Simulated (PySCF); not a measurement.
## Vertical ionisation of several complexes

Computed with PySCF 2.14.0, r2SCAN, def2-SVP on the ligands and scalar-relativistic core potentials on the metal (def2; Stuttgart 1997 for actinides; CRENBL for Ra), no spin-orbit coupling, vacuum. One electron is taken off at the relaxed geometry; the lower of the one or two spin states computed is given. Charges are Mulliken's.

| compound | state | point group | M–first ligand (Å) | ionisation energy (eV) | −ε(HOMO) (eV) | state after | change of charge on M (e) | spin on M after (e) |
| --- | --- | --- | --- | --- | --- | --- | --- | --- |
| Tl(CH3)3 | singlet | C3v | 2.247 | 8.41 | 5.80 | doublet | 0.12 | 0.16 |
| Ac(NH2)3 | singlet | D3h | 2.382 | 7.16 | 4.78 | doublet | 0.38 | -0.08 |
| ReO2F2 | doublet | C2v | 1.695 | 10.11 | 6.68 | singlet | 0.35 | 0.00 |
| Tl(OH)3 | singlet | nearly Cs | 2.092 | 10.11 | 6.87 | doublet | 0.26 | -0.06 |

Question: What follows for compound BiF3, state singlet, point group C3v, M–first ligand (Å) 2.022?

Answer: ionisation energy (eV): 11.95, −ε(HOMO) (eV): 8.54, state after: doublet, change of charge on M (e): 0.38, spin on M after (e): 0.12.

One start shape was tried for each compound. Distances are means of the shortest metal–ligand contacts. Open shells may have lower solutions than those found. Not shown here to be minima: Tl(CH3)3, BiF3, Ac(NH2)3, ReO2F2, Tl(OH)3.

Time and hardware: 15 timed runs behind this (inputs of 4 to 13 atoms) took 1.8 s to 2.9 min of wall time each (median 30 s), on 2 to 4 threads of various AMD EPYC and Arm Neoverse processors. The hosts were shared, so the times are rough.
